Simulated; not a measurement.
Results of a calculation; reference values are marked as such.
Problem. Valence configurations of Bk+ (all share [Rn]). Level of theory: scalar-relativistic Kohn-Sham, r2SCAN, spin-polarised, spherical densities, finite nucleus; open shells are filled with parallel spins first (spin-orbit coupling, left out, can overturn this in heavy ions); meta-GGA in the generalised Kohn-Sham scheme; Fermi nuclear charge, rms radius 5.82 fm (estimated from 0.836 A^(1/3) + 0.57 fm) (a radial shooting solver on a logarithmic mesh with Libxc functionals). Order these by energy: 5f9 7s1; 5f8.5 7s1.5; 5f9.5 6d0.5; 5f9.5 7s0.5; 5f8.5 6d0.5 7s1; 5f8 6d1 7s1; 5f9 7p1; 5f8 7s2; 5f8 6d1 7p1; 5f10.

Solution. From the lowest, in eV above it: 5f9 7s1 0.000; 5f8.5 7s1.5 0.203; 5f8.5 6d0.5 7s1 0.611; 5f8 7s2 0.981; 5f9.5 7s0.5 1.277; 5f8 6d1 7s1 1.603; 5f9.5 6d0.5 2.678; 5f10 2.929; 5f9 7p1 4.221; 5f8 6d1 7p1 6.418. NIST lists [Rn] 5f9 7s1 as the ground configuration; this level of theory agrees among the configurations tried. The energies are those of spherical high-spin densities, not of single terms.

Cost: 10 timed runs behind this took 0.32 to 0.35 s of wall time each (median 0.33 s), on one thread (processor not recorded).
